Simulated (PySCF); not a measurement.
C$_{3}$H$_{9}$SSi, charge -1, singlet, geometry from GFN2-xTB (a state made from the parent by changing its charge); PySCF with M062X/6-31G.

The PySCF input:
```python
from pyscf import gto, scf, dft

mol = gto.M(
    atom='''
C    -0.66527905    1.39158027   -1.26798844
Si   -0.03507884   -0.04241848   -0.15351759
C     1.43819436   -0.76993238   -1.15138511
C    -1.40188933   -1.38222373   -0.33324230
S     0.40325756    0.48763215    1.76479966
H    -0.88868398    1.07031541   -2.28394357
H    -1.56974025    1.82811284   -0.85120668
H     0.07778923    2.18330239   -1.32581044
H     1.82554760   -1.66085812   -0.66299329
H     1.16582809   -1.04088496   -2.17005435
H     2.25285442   -0.05177741   -1.20523852
H    -1.60814861   -1.63892436   -1.37095497
H    -2.33142107   -1.04009766    0.11535357
H    -1.11119842   -2.29398882    0.18299504
''',
    basis='6-31g',
    charge=-1,
    verbose=4,
)

mf = dft.RKS(mol)
mf.xc = 'm062x'
mf.kernel()
```

What the program printed (banner, timings and long lists left out):

```
PySCF version 2.14.0

[INPUT] verbose = 4
[INPUT] num. atoms = 14
[INPUT] num. electrons = 58
[INPUT] charge = -1
[INPUT] spin (= nelec alpha-beta = 2S) = 0
[INPUT] symmetry False subgroup None
[INPUT] Mole.unit = angstrom
[INPUT] Symbol           X                Y                Z      unit          X                Y                Z       unit  Magmom
[INPUT]  1 C     -0.665279050000   1.391580270000  -1.267988440000 AA   -1.257195200911   2.629705590648  -2.396150880714 Bohr   0.0
[INPUT]  2 Si    -0.035078840000  -0.042418480000  -0.153517590000 AA   -0.066289400367  -0.080159309820  -0.290106200403 Bohr   0.0
[INPUT]  3 C      1.438194360000  -0.769932380000  -1.151385110000 AA    2.717793454294  -1.454961332635  -2.175802521802 Bohr   0.0
[INPUT]  4 C     -1.401889330000  -1.382223730000  -0.333242300000 AA   -2.649186890650  -2.612024292575  -0.629736680120 Bohr   0.0
[INPUT]  5 S      0.403257560000   0.487632150000   1.764799660000 AA    0.762046346060   0.921491213033   3.334988022126 Bohr   0.0
[INPUT]  6 H     -0.888683980000   1.070315410000  -2.283943570000 AA   -1.679369333488   2.022602991802  -4.316027831261 Bohr   0.0
[INPUT]  7 H     -1.569740250000   1.828112840000  -0.851206680000 AA   -2.966379159206   3.454632592401  -1.608547500600 Bohr   0.0
[INPUT]  8 H      0.077789230000   2.183302390000  -1.325810440000 AA    0.147000340141   4.125843564208  -2.505418624689 Bohr   0.0
[INPUT]  9 H      1.825547600000  -1.660858120000  -0.662993290000 AA    3.449784991357  -3.138566978560  -1.252875740524 Bohr   0.0
[INPUT] 10 H      1.165828090000  -1.040884960000  -2.170054350000 AA    2.203095798425  -1.966987501579  -4.100808396921 Bohr   0.0
[INPUT] 11 H      2.252854420000  -0.051777410000  -1.205238520000 AA    4.257277852316  -0.097845124339  -2.277570717576 Bohr   0.0
[INPUT] 12 H     -1.608148610000  -1.638924360000  -1.370954970000 AA   -3.038960440500  -3.097118179278  -2.590729422411 Bohr   0.0
[INPUT] 13 H     -2.331421070000  -1.040097660000   0.115353570000 AA   -4.405747303340  -1.965499720201   0.217986654791 Bohr   0.0
[INPUT] 14 H     -1.111198420000  -2.293988820000   0.182995040000 AA   -2.099860683849  -4.335010602614   0.345810507754 Bohr   0.0

nuclear repulsion = 288.126022680091
number of shells = 47
number of NR pGTOs = 194
number of NR cGTOs = 71
basis = 6-31g
ecp = {}

******** <class 'pyscf.dft.rks.RKS'> ********
method = RKS
initial guess = minao
damping factor = 0
level_shift factor = 0
DIIS = <class 'pyscf.scf.diis.CDIIS'>
diis_start_cycle = 1
diis_space = 8
diis_damp = 0
SCF conv_tol = 1e-09
SCF conv_tol_grad = None
SCF max_cycles = 50
direct_scf = True
direct_scf_tol = 1e-13
XC library pyscf.dft.libxc version 7.1.2
    S. Lehtola, C. Steigemann, M. J. T. Oliveira, and M. A. L. Marques,  SoftwareX 7, 1–5 (2018)
XC functionals = m062x
    Y. Zhao and D. G. Truhlar,  Theor. Chem. Acc. 120, 215 (2008)
    Y. Zhao and D. G. Truhlar,  Theor. Chem. Acc. 120, 215 (2008)
radial grids:
    Treutler-Ahlrichs [JCP 102, 346 (1995); DOI:10.1063/1.469408] (M4) radial grids

becke partition: Becke, JCP 88, 2547 (1988); DOI:10.1063/1.454033
pruning grids: <function nwchem_prune>
grids dens level: 3
symmetrized grids: False
atomic radii adjust function: <function treutler_atomic_radii_adjust>
small_rho_cutoff = 0
Set gradient conv threshold to 3.16228e-05
Initial guess from minao.
tot grids = 168688
init E= -807.534451492423
  HOMO = -0.296698163089845  LUMO = 0.0361747850202585  gap/eV = 9.05793
cycle= 1 E= -807.207747622351  delta_E= 0.327  |g|= 0.527  |ddm|= 3.17
  HOMO = 0.0411944231102408  LUMO = 0.272392102774214  gap/eV = 6.29121
cycle= 2 E= -807.24328834763  delta_E= -0.0355  |g|= 0.439  |ddm|= 1.75
  HOMO = -0.0578383998794166  LUMO = 0.266166649952909  gap/eV = 8.81663
cycle= 3 E= -807.306535345639  delta_E= -0.0632  |g|= 0.0347  |ddm|= 0.87
  HOMO = -0.056990739490211  LUMO = 0.263315771401238  gap/eV = 8.71598
cycle= 4 E= -807.306855182121  delta_E= -0.00032  |g|= 0.02  |ddm|= 0.0971
  HOMO = -0.0598509679821552  LUMO = 0.264847804999547  gap/eV = 8.83550
cycle= 5 E= -807.306984243075  delta_E= -0.000129  |g|= 0.00255  |ddm|= 0.0366
  HOMO = -0.0592082620956767  LUMO = 0.264782482414587  gap/eV = 8.81624
cycle= 6 E= -807.306986522854  delta_E= -2.28e-06  |g|= 0.000478  |ddm|= 0.00466
  HOMO = -0.0592896079803635  LUMO = 0.264737407078006  gap/eV = 8.81722
cycle= 7 E= -807.306986637049  delta_E= -1.14e-07  |g|= 5.39e-05  |ddm|= 0.00138
  HOMO = -0.0592826531778125  LUMO = 0.264747767211576  gap/eV = 8.81732
cycle= 8 E= -807.306986639865  delta_E= -2.82e-09  |g|= 8.99e-06  |ddm|= 0.000322
  HOMO = -0.0592815922452853  LUMO = 0.264747464388646  gap/eV = 8.81728
cycle= 9 E= -807.306986639954  delta_E= -8.84e-11  |g|= 1.5e-06  |ddm|= 5.78e-05
  HOMO = -0.0592817007727653  LUMO = 0.264747626147979  gap/eV = 8.81729
Extra cycle  E= -807.306986639956  delta_E= -1.82e-12  |g|= 4.55e-07  |ddm|= 6.57e-06
converged SCF energy = -807.306986639956
```
